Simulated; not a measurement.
Born–Oppenheimer molecular dynamics of F2H7NSi (11 atoms, charge 0, multiplicity 1). It starts from a rough guess of a transition structure, not a stationary point.

Level of theory: UKS B3LYP-D4/STO-3G.

```yaml
ensemble: NVE (velocity Verlet)
time_step: 0.5 fs
steps_asked: 150
starting_velocities_drawn_for: 100 K
seed: 355410
```

Frames 1 fs apart, positions in Å, forces in eV/Å.

Velocities at 15 fs (Å/ps):

```
Si 6.80 5.43 5.59
F -3.21 -1.47 5.04
H -12.02 10.98 -21.84
H 28.61 32.29 24.11
H 6.85 -12.67 -18.36
H -12.54 -7.48 -6.95
N 0.87 -3.84 -11.13
H 2.87 -9.27 -26.94
F -8.02 -3.54 1.28
H -4.26 -9.27 -36.88
H 0.55 -7.81 -33.44
```

```xyz
11
Properties=species:S:1:pos:R:3:forces:R:3 time_fs=15 energy_less_start_eV=-0.646 T=654
Si -0.822 -0.647 -0.571 -0.01 -0.07 -2.54
F 0.665 0.210 -1.482 -0.57 -0.26 0.50
H -0.331 -1.856 -1.212 0.26 -0.19 0.56
H -1.864 -1.217 0.291 0.12 0.11 -0.02
H -1.676 -0.066 -1.637 0.36 0.27 0.84
H 1.095 0.715 0.813 -0.11 0.35 -1.43
N -0.065 0.196 0.925 -0.89 0.11 3.12
H 1.455 0.697 -0.800 -0.91 -0.34 -0.23
F 1.938 1.116 0.133 0.75 0.20 0.93
H -0.791 0.929 1.330 1.43 -1.54 -0.63
H 0.007 -0.570 1.709 -0.44 1.35 -1.10
11
Properties=species:S:1:pos:R:3:forces:R:3 time_fs=16 energy_less_start_eV=-0.656 T=661
Si -0.816 -0.641 -0.566 -0.07 -0.11 -3.05
F 0.662 0.208 -1.477 -0.65 -0.36 0.03
H -0.342 -1.846 -1.231 0.27 -0.22 0.67
H -1.835 -1.184 0.316 -0.21 -0.13 0.01
H -1.667 -0.078 -1.651 0.38 0.29 1.01
H 1.082 0.709 0.799 0.12 0.45 -1.41
N -0.064 0.193 0.915 -0.63 0.22 2.41
H 1.454 0.686 -0.827 -0.60 -0.05 0.48
F 1.930 1.113 0.135 0.73 0.11 0.51
H -0.789 0.913 1.290 1.07 -1.15 -0.21
H 0.006 -0.571 1.671 -0.43 0.95 -0.46
11
Properties=species:S:1:pos:R:3:forces:R:3 time_fs=17 energy_less_start_eV=-0.634 T=642
Si -0.809 -0.636 -0.562 -0.10 -0.24 -3.32
F 0.658 0.207 -1.472 -0.76 -0.47 -0.43
H -0.350 -1.838 -1.244 0.29 -0.25 0.77
H -1.808 -1.153 0.340 -0.52 -0.37 0.00
H -1.655 -0.086 -1.656 0.31 0.37 1.04
H 1.070 0.708 0.772 0.25 0.47 -1.14
N -0.064 0.189 0.906 0.07 0.29 1.08
H 1.447 0.675 -0.850 -0.21 0.25 1.04
F 1.923 1.109 0.137 0.77 0.08 0.05
H -0.777 0.886 1.249 0.22 -0.26 0.38
H 0.000 -0.564 1.629 -0.33 0.13 0.53
11
Properties=species:S:1:pos:R:3:forces:R:3 time_fs=18 energy_less_start_eV=-0.520 T=545
Si -0.802 -0.631 -0.559 -0.16 -0.49 -3.32
F 0.654 0.205 -1.467 -0.81 -0.53 -0.80
H -0.355 -1.833 -1.249 0.30 -0.28 0.82
H -1.786 -1.125 0.364 -0.74 -0.54 -0.08
H -1.640 -0.091 -1.650 0.14 0.48 0.92
H 1.060 0.711 0.734 0.19 0.38 -0.59
N -0.064 0.185 0.899 1.10 0.27 -0.43
H 1.438 0.667 -0.863 0.12 0.45 1.31
F 1.915 1.106 0.138 0.95 0.16 -0.42
H -0.762 0.857 1.211 -0.92 0.90 1.03
H -0.008 -0.556 1.592 -0.18 -0.81 1.56
11
Properties=species:S:1:pos:R:3:forces:R:3 time_fs=19 energy_less_start_eV=-0.388 T=433
Si -0.795 -0.626 -0.557 -0.29 -0.84 -3.07
F 0.650 0.203 -1.462 -0.72 -0.50 -0.99
H -0.357 -1.830 -1.246 0.30 -0.31 0.82
H -1.771 -1.103 0.387 -0.83 -0.65 -0.24
H -1.623 -0.091 -1.636 -0.10 0.62 0.66
H 1.053 0.718 0.691 -0.09 0.18 0.17
N -0.063 0.182 0.891 1.88 0.20 -1.22
H 1.430 0.662 -0.863 0.29 0.51 1.24
F 1.909 1.103 0.140 1.32 0.36 -0.86
H -0.757 0.836 1.183 -1.71 1.70 1.43
H -0.019 -0.555 1.569 -0.06 -1.27 2.07
11
Properties=species:S:1:pos:R:3:forces:R:3 time_fs=20 energy_less_start_eV=-0.354 T=403
Si -0.789 -0.621 -0.556 -0.50 -1.26 -2.67
F 0.645 0.200 -1.458 -0.46 -0.36 -0.99
H -0.357 -1.830 -1.236 0.30 -0.35 0.78
H -1.764 -1.086 0.408 -0.78 -0.67 -0.47
H -1.608 -0.086 -1.616 -0.39 0.77 0.32
H 1.044 0.726 0.649 -0.49 -0.06 1.00
N -0.061 0.179 0.882 1.72 0.25 -0.66
H 1.425 0.662 -0.852 0.28 0.41 0.84
F 1.903 1.099 0.141 1.80 0.64 -1.21
H -0.767 0.831 1.169 -1.48 1.49 1.34
H -0.030 -0.566 1.566 0.01 -0.85 1.71
11
Properties=species:S:1:pos:R:3:forces:R:3 time_fs=21 energy_less_start_eV=-0.364 T=410
Si -0.782 -0.617 -0.557 -0.78 -1.69 -2.23
F 0.640 0.197 -1.454 -0.14 -0.19 -0.86
H -0.354 -1.833 -1.218 0.29 -0.37 0.70
H -1.765 -1.076 0.424 -0.64 -0.62 -0.72
H -1.596 -0.073 -1.592 -0.66 0.87 -0.03
H 1.031 0.734 0.617 -0.74 -0.22 1.67
N -0.057 0.176 0.873 0.65 0.46 0.91
H 1.423 0.667 -0.833 0.15 0.21 0.24
F 1.898 1.097 0.141 2.19 0.89 -1.34
H -0.790 0.839 1.166 -0.39 0.50 0.88
H -0.041 -0.584 1.579 0.06 0.15 0.78
11
Properties=species:S:1:pos:R:3:forces:R:3 time_fs=22 energy_less_start_eV=-0.320 T=373
Si -0.776 -0.613 -0.557 -1.13 -2.04 -1.93
F 0.635 0.195 -1.451 0.13 -0.03 -0.70
H -0.348 -1.840 -1.194 0.27 -0.38 0.59
H -1.771 -1.072 0.434 -0.43 -0.52 -0.92
H -1.591 -0.052 -1.569 -0.82 0.90 -0.28
H 1.011 0.739 0.600 -0.58 -0.21 1.97
N -0.053 0.173 0.864 -0.69 0.68 2.64
H 1.421 0.673 -0.812 0.02 0.00 -0.34
F 1.894 1.094 0.141 2.28 1.03 -1.19
H -0.818 0.852 1.173 0.79 -0.52 0.34
H -0.051 -0.601 1.599 0.16 1.08 -0.18
11
Properties=species:S:1:pos:R:3:forces:R:3 time_fs=23 energy_less_start_eV=-0.266 T=328
Si -0.770 -0.610 -0.559 -1.53 -2.24 -1.84
F 0.630 0.192 -1.449 0.30 0.06 -0.60
H -0.339 -1.851 -1.164 0.24 -0.34 0.46
H -1.782 -1.073 0.435 -0.19 -0.39 -1.02
H -1.593 -0.022 -1.548 -0.81 0.80 -0.35
H 0.985 0.743 0.602 0.01 -0.05 1.85
N -0.050 0.171 0.858 -1.81 0.81 3.95
H 1.421 0.679 -0.793 -0.08 -0.16 -0.71
F 1.891 1.093 0.141 2.04 1.04 -0.84
H -0.838 0.861 1.183 1.54 -1.12 -0.08
H -0.060 -0.608 1.618 0.29 1.59 -0.81
11
Properties=species:S:1:pos:R:3:forces:R:3 time_fs=24 energy_less_start_eV=-0.289 T=348
Si -0.765 -0.607 -0.561 -1.96 -2.27 -1.95
F 0.625 0.189 -1.446 0.36 0.07 -0.60
H -0.328 -1.865 -1.129 0.20 -0.25 0.33
H -1.794 -1.077 0.426 0.03 -0.25 -1.02
H -1.603 0.015 -1.531 -0.61 0.58 -0.24
H 0.960 0.746 0.622 0.78 0.16 1.39
N -0.048 0.170 0.853 -2.52 0.85 4.65
H 1.419 0.684 -0.782 -0.11 -0.22 -0.79
F 1.890 1.091 0.139 1.66 0.99 -0.45
H -0.843 0.859 1.192 1.75 -1.24 -0.31
H -0.066 -0.600 1.629 0.41 1.58 -1.00
11
Properties=species:S:1:pos:R:3:forces:R:3 time_fs=25 energy_less_start_eV=-0.397 T=439
Si -0.761 -0.606 -0.564 -2.36 -2.15 -2.14
F 0.620 0.186 -1.444 0.37 0.05 -0.68
H -0.316 -1.881 -1.091 0.18 -0.12 0.19
H -1.806 -1.084 0.407 0.18 -0.12 -0.92
H -1.619 0.058 -1.516 -0.27 0.28 -0.03
H 0.943 0.751 0.654 1.41 0.29 0.76
N -0.048 0.169 0.853 -2.61 0.88 4.61
H 1.416 0.687 -0.777 -0.12 -0.21 -0.61
F 1.889 1.090 0.138 1.31 0.92 -0.15
H -0.833 0.846 1.198 1.39 -0.88 -0.32
H -0.068 -0.578 1.631 0.50 1.06 -0.71
11
Properties=species:S:1:pos:R:3:forces:R:3 time_fs=26 energy_less_start_eV=-0.507 T=532
Si -0.757 -0.605 -0.568 -2.66 -1.95 -2.26
F 0.615 0.184 -1.442 0.39 0.03 -0.81
H -0.301 -1.898 -1.052 0.17 0.04 0.06
H -1.817 -1.092 0.380 0.26 -0.02 -0.73
H -1.637 0.104 -1.501 0.12 -0.05 0.18
H 0.938 0.759 0.694 1.67 0.26 0.09
N -0.049 0.168 0.855 -1.92 0.94 3.79
H 1.412 0.688 -0.779 -0.11 -0.17 -0.30
F 1.889 1.090 0.136 1.08 0.87 0.06
H -0.809 0.824 1.201 0.47 -0.05 -0.09
H -0.065 -0.545 1.627 0.54 0.10 0.02
```

Of the whole run (75 fs, mean temperature of the second half 503 K): The conserved energy stayed within 0.45 meV per atom of its start (net change 0.059 meV per atom), so the integration is sound. The kinetic energy rose, since the run started high on the potential surface and went downhill. It ends in pieces (FH + FH5NSi + H), so much of that is their flight and rotation, not heat. A run of 0.075 ps of so small a system gives no equilibrium averages. The orbitals were unrestricted but ended closed-shell. Limits of this set-up: minimal basis.

The run took 5.6 min on 1 thread of Arm Neoverse V2 (shared host), peak memory 0.12 GiB.
